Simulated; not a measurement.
Compare A (`F[Si]1([AlH2])C[SiH2]1`) with its isomer B (`[F][Al]1[SiH2]C[SiH2]1`).

Program: an electronic-structure code. Geometries: PBE0-D4/def2-TZVP. ΔE: electronic, gas phase. CCSD(T)/CBS adds triple-zeta CCSD(T) − MP2 to the extrapolated MP2 energy (def2 sets, frozen cores). DFT in def2-TZVPP. B3LYP here is the variant with VWN-RPA as its local correlation; programs differ in this.

(1) Which is lower in electronic energy at CCSD(T)/CBS, and by how much? (Estimate.)

(2) Give E(B) − E(A) in kcal/mol with B3LYP-D4, HF/def2-TZVPP, CCSD(T)/def2-TZVPP, PBE-D4, CCSD/def2-TZVPP, B2PLYP, MP2/def2-TZVPP. (Best estimate.)

Largest T1 diagnostic: 0.015.

Results:

(1) The calculation gave: B, by 25.4 kcal/mol.

(2) Computed: B3LYP-D4 -23.5, HF/def2-TZVPP -30.4, CCSD(T)/def2-TZVPP -25.6, PBE-D4 -21.2, CCSD/def2-TZVPP -27.0, B2PLYP -25.3, MP2/def2-TZVPP -26.6. None reverses the order clearly.

From PBE to PBE0 (25 % exact exchange), in def2-TZVPP and without D4, E(B) − E(A) moves by −2.6 kcal/mol. In def2-TZVPP, CCSD(T) changes the Hartree–Fock value by +4.8 kcal/mol (the triples alone add +1.4 kcal/mol) and MP2 changes it by +3.8 kcal/mol.

Wall-clock times of runs on species here (11 atoms): PBE-D4/def2-TZVPP single point (2 runs), 2.4 to 3.2 s each; CCSD(T)/def2-TZVPP single point (2 runs), 1.7 to 2.9 min each. They ran on 4 threads of AMD EPYC 7R43 or Arm Neoverse V1. The hosts were shared, and the program was a development build.
